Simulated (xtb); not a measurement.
C6H15N2, doublet, at a GFN2-xTB geometry; GFN2-xTB in xtb.

This input is right and runs as meant.

The xtb input:
```
$ xtb mol.xyz --gfn 2 --chrg 0 --uhf 1 --json

# file mol.xyz
23

C      2.18264245     0.75916371    -1.20784471
N      1.56809513     0.03929249    -0.19221781
C      2.32302147    -1.03959731     0.38967337
C      0.70731898     0.75219462     0.72192760
C     -0.61675438     0.02963956     1.01966905
N     -1.61472241     0.27158210    -0.00749814
C     -1.33961984    -0.46747268    -1.22251291
C     -2.95296635    -0.00508795     0.47090707
H      1.62383551     1.58043999    -1.61546351
H      2.80842540     0.19372847    -1.87337691
H      2.83466652    -1.58890398    -0.39825032
H      1.65175296    -1.72185048     0.91165474
H      3.07422847    -0.67971840     1.10768568
H      0.46420581     1.72382207     0.29041242
H      1.23051433     0.91808490     1.67612876
H     -1.00707368     0.43375463     1.95706706
H     -0.43717525    -1.04961933     1.16809170
H     -0.34601268    -0.21629737    -1.58110231
H     -2.06896908    -0.18539756    -1.98071322
H     -1.39479190    -1.55816045    -1.07165148
H     -3.66556652     0.23971518    -0.31536933
H     -3.09790525    -1.06004867     0.75558249
H     -3.16559739     0.62128917     1.33639888
```

It converges to -26.26067 Eh.

Edit:
```diff
-$ xtb mol.xyz --gfn 2 --chrg 0 --uhf 1 --json
+$ xtb mol.xyz --gfn 3 --chrg 0 --uhf 1 --json
```

What does the program do after this edit?

--gfn 3 names no method. The program accepts it and gives the same energy as the correct input, -26.26067 Eh, so here the slip does no harm.

Edit:
```diff
-$ xtb mol.xyz --gfn 2 --chrg 0 --uhf 1 --json
+$ xtb mol.xyz --gfn 2 --uhf 1 --json
+# file .CHRG
+1
+
```

What happens when this is run?

A .CHRG file left from another job sets the charge, as no --chrg was typed. The run ends without an error, but with the wrong result: -25.87622 Eh against -26.26067 Eh for the correct input (241.2 kcal/mol). Signs: gap 0.25 eV in place of 7.51 eV; gradient norm 0.129 Eh/bohr in place of 0.000 Eh/bohr.

Edit:
```diff
 # file mol.xyz
-23
+22
```

What does the program do after this edit?

The first line of the XYZ file counts one atom too few. The run ends without an error, but with the wrong result: -25.66567 Eh against -26.26067 Eh for the correct input (373.4 kcal/mol). Signs: gap 0.07 eV in place of 7.51 eV; gradient norm 0.053 Eh/bohr in place of 0.000 Eh/bohr.

Edit:
```diff
-$ xtb mol.xyz --gfn 2 --chrg 0 --uhf 1 --json
+$ xtb mol.xyz --gfn 2 --chrg 0 --uhf 1 --optimise --json
```

What does the program do after this edit?

An option is misspelt. The program ignores the option; the run is otherwise unchanged.
